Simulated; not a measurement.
Results of a calculation; reference values are marked as such.
Species: Sb2+. Configuration: [Kr] 4d10 5s2 5p1.

Level of theory: Dirac Kohn-Sham, LDA (Slater exchange, Perdew-Wang correlation), spin-unpolarised, spherical densities, point nucleus; open shells fill j = l - 1/2 first (a radial shooting solver on a logarithmic mesh with Libxc functionals).

Energy parts (eV):
part                       energy
total                 -176251.440
kinetic                185947.730
electron-nucleus      -427253.787
Hartree                 69531.603
exchange-correlation    -4476.986

Orbitals (lengths in bohr, moments of r in powers of bohr; <r^-3> diverges for s and p1/2):
| orbital | occ. | eigenvalue (eV) | <r^-3> |
|---|---|---|---|
| 1s1/2 | 2 | -30268.73 | - |
| 2s1/2 | 2 | -4621.189 | - |
| 2p1/2 | 2 | -4326.792 | - |
| 2p3/2 | 4 | -4075.325 | 4592 |
| 3s1/2 | 2 | -920.3301 | - |
| 3p1/2 | 2 | -799.8044 | - |
| 3p3/2 | 4 | -753.4152 | 864.0 |
| 3d3/2 | 4 | -539.7665 | 136.7 |
| 3d5/2 | 6 | -530.1146 | 127.2 |
| 4s1/2 | 2 | -166.7321 | - |
| 4p1/2 | 2 | -125.8940 | - |
| 4p3/2 | 4 | -117.2111 | 161.6 |
| 4d3/2 | 4 | -52.5417 | 18.28 |
| 4d5/2 | 6 | -51.2820 | 16.82 |
| 5s1/2 | 2 | -29.6890 | - |
| 5p1/2 | 1 | -20.9295 | - |
| 5p3/2 | 0 | -20.0266 | 16.85 |
| 6s1/2 | 0 | -9.6989 | - |
| 4f5/2 | 0 | -4.5561 | 0.03732 |
| 4f7/2 | 0 | -4.5548 | 0.03690 |

The highest occupied level is 5p1/2 at -20.929 eV. Summed over all electrons, <r^2> = 37.49 bohr^2, which gives a Langevin (diamagnetic) susceptibility term of -29.7 x 10^-6 cm^3/mol.

Time and hardware: the run behind this needed 0.2 s (wall time) on one thread (processor not recorded).
